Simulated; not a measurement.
Reactions of `CC1=CC(C)=[O+][B-](C)(Cl)O1`.

Computed with an electronic-structure code on PBE0-D4/def2-TZVP structures; ΔE is electronic, products minus reactants. CCSD(T)/CBS adds triple-zeta CCSD(T) − MP2 to the extrapolated MP2 energy (def2 sets, frozen cores). This one scheme is used for every species, atoms too. For atomizations the MP2-based limit and the directly extrapolated one differ by several kJ/mol either way, and by 10 to 25 for some Ge, Se and Sn compounds, so smaller differences from it don't rank the levels. No spin–orbit coupling; open shells (•) take unrestricted orbitals. Spin–orbit coupling would lower the free atoms: a little for B, C, Cl, O. For Ga, Se outer-core shells are correlated without core-valence functions, so the limit isn't a true one: a few kJ/mol of doubt a bond, and 10 to 20 or more in all where bonds break to atoms. Scalar relativity is left out up to krypton. Each species was taken in one conformer, which may not be the lowest.

Problem. Order these by ΔE at CCSD(T)/CBS, lowest first. (Estimate.)
A. `CC1=CC(C)=[O+][B-](C)(Cl)O1` + H–F → `CC1=CC(C)=[O+][B-](C)(F)O1` + HCl
B. `CC1=CC(C)=[O+][B-](C)(Cl)O1` + CH₄ → `CC1=CC(C)=[O+][B-](C)(C)O1` + HCl
C. `CC1=CC(C)=[O+][B-](C)(Cl)O1` + HCl → `CC1=CC(C)=[O+][B-](Cl)(Cl)O1` + CH₄
D. `CC1=CC(C)=[O+][B-](C)(Cl)O1` → B• + 6 C• + Cl• + 10 H• + 2 O•
E. `CC1=CC(C)=[O+][B-](C)(Cl)O1` + `[F][Ga]([F])[SeH]` → `CB(Cl)[SeH]` + `CC1=CC(C)=[O+][Ga-]([F])([F])[O]1`
F. `CC1=CC(C)=[O+][B-](C)(Cl)O1` + H₂O → `CC1=CC(C)=[O+][B-](O)(Cl)O1` + CH₄

Solution. F (-86.7 kJ/mol), C (-75.2 kJ/mol), A (-39.7 kJ/mol), E (+18.7 kJ/mol), B (+110.7 kJ/mol), D (+8667.6 kJ/mol).

Largest T1 diagnostic: 0.016, for `CC1=CC(C)=[O+][B-](O)(Cl)O1`.

Wall times of runs on species here (2 to 23 atoms): PBE0-D4/def2-TZVP vibrational analysis (6 runs), 0.8 s to 2.5 min each on 2 to 4 threads; PBE0-D4/def2-TZVP relaxation (12 runs), 0.65 to 93 s each on 2 to 5 threads, plus one NVIDIA H100 GPU for 6 of the runs. They ran on AMD EPYC 7R13 or Arm Neoverse V1 (where recorded). Some hosts and some GPUs were shared with other jobs. The program was a development build.
